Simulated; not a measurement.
An input meant for W₆S₁₅⁺, a cluster (charge 1, doublet; atoms displaced at random, 0.03 Å in each coordinate).

```yaml
crystal:
  periodic: [false, false, false]
  atoms:
    - {symbol: W, position_ang: [-3.074456, -1.634244, -0.021927]}
    - {symbol: W, position_ang: [-1.427406, 0.951359, -0.011948]}
    - {symbol: W, position_ang: [0.110364, 3.427457, -0.015303]}
    - {symbol: W, position_ang: [-0.076513, -1.694525, -0.030930]}
    - {symbol: W, position_ang: [1.523547, 0.766039, -0.013974]}
    - {symbol: W, position_ang: [2.934560, -1.833538, -0.033878]}
    - {symbol: S, position_ang: [-1.699630, -0.948087, 1.673460]}
    - {symbol: S, position_ang: [-1.642757, -0.921450, -1.817307]}
    - {symbol: S, position_ang: [-4.971365, -0.597166, 0.005430]}
    - {symbol: S, position_ang: [-3.084731, -3.800741, 0.022992]}
    - {symbol: S, position_ang: [0.045751, 1.877987, 1.755138]}
    - {symbol: S, position_ang: [0.029294, 1.936025, -1.718974]}
    - {symbol: S, position_ang: [-3.565799, 1.536824, 0.010432]}
    - {symbol: S, position_ang: [2.046094, 4.638850, 0.044541]}
    - {symbol: S, position_ang: [-1.789781, 4.548363, 0.001477]}
    - {symbol: S, position_ang: [1.616123, -1.007039, 1.750616]}
    - {symbol: S, position_ang: [1.646535, -0.991757, -1.707233]}
    - {symbol: S, position_ang: [0.487696, -3.835814, 0.003364]}
    - {symbol: S, position_ang: [3.074195, 2.276665, 0.031390]}
    - {symbol: S, position_ang: [4.866592, -0.783316, 0.025547]}
    - {symbol: S, position_ang: [3.003315, -4.041555, -0.046437]}
basis:
  gaussian: {orbitals: def2-mTZVPP, fitting: {mean_field: def2-universal-jkfit}}
total_charge: 1
magnetization: {spin_polarized: true, initial_magnetization: 1}
hamiltonian: {xc: {name: B2PLYP}, dispersion: d4}
output: {forces: true}
```

```sh
$ dft run in.yaml --threads 2 --pin off --events-out ev --progress --plain --max-ram 22528MiB --backend cuda --devices 0, --max-vram 18GiB
```

Output, abridged:

```
Error: invalid value for `hamiltonian.dispersion`: no damping is tabulated for this functional; type it, or the functional that lends it
```

In this input the program holds no damping parameters for this pairing of functional and dispersion term, so they'd have to be typed. The program refused the input.

The calculation behind this (21 atoms in its input) lasted 0.05 s of wall time on one NVIDIA H100 GPU, with 2 threads of AMD EPYC 7R13. The host and GPU were shared with other jobs. The program was a development build.
